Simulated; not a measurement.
All-electron atom: neutral mercury in [Hg].

All-electron calculation, scalar-relativistic Kohn-Sham, LB94 model potential, spin-polarised, spherical densities, finite nucleus; Fermi nuclear charge, rms radius 5.4648 fm. Program: a radial shooting solver on a logarithmic mesh with Libxc functionals.

Energy parts (hartree):
part                   energy
kinetic            22067.4467
electron-nucleus  -48942.4957
Hartree             7627.4376
(The LB94 potential has no energy functional, so no total or exchange-correlation energy is given.)

Orbitals (lengths in bohr, moments of r in powers of bohr; <r^-3> diverges for s and p1/2; r(max) is where P^2 peaks):
| orbital | occ. | eigenvalue (hartree) | r(max) | <r> | <r^-3> |
|---|---|---|---|---|---|
| 1s | 2 | -3065.334 | 0.01022 | 0.01657 | - |
| 2s | 2 | -544.1201 | 0.05909 | 0.06982 | - |
| 2p | 6 | -469.6111 | 0.04901 | 0.06316 | 26950 |
| 3s | 2 | -129.5405 | 0.1667 | 0.1804 | - |
| 3p | 6 | -107.9963 | 0.1663 | 0.1818 | 6186 |
| 3d | 10 | -85.24407 | 0.1353 | 0.1647 | 764.0 |
| 4s | 2 | -28.61676 | 0.3759 | 0.3997 | - |
| 4p | 6 | -21.58387 | 0.3962 | 0.4259 | 1486 |
| 4d | 10 | -13.20307 | 0.4034 | 0.4490 | 161.5 |
| 5s | 2 | -4.59597 | 0.8220 | 0.8955 | - |
| 4f | 14 | -3.90083 | 0.3664 | 0.4799 | 32.11 |
| 5p | 6 | -2.67109 | 0.9234 | 1.035 | 267.8 |
| 5d | 10 | -0.57161 | 1.162 | 1.480 | 15.91 |
| 6s | 2 | -0.44314 | 2.149 | 2.570 | - |
| 6p | 0 | -0.19503 | 3.022 | 3.751 | 13.94 |
| 7s | 0 | -0.09414 | 6.500 | 7.437 | - |
| 6d | 0 | -0.05097 | 7.399 | 9.388 | 0.1788 |
| 5f | 0 | -0.02543 | 18.60 | 20.60 | 0.0002810 |

The highest occupied level is 6s at -12.058 eV. Summed over all electrons, <r^2> = 58.65 bohr^2, which gives a Langevin (diamagnetic) susceptibility term of -46.4 x 10^-6 cm^3/mol.

Run time: the run behind this took 18 s of wall time on one thread (processor not recorded).
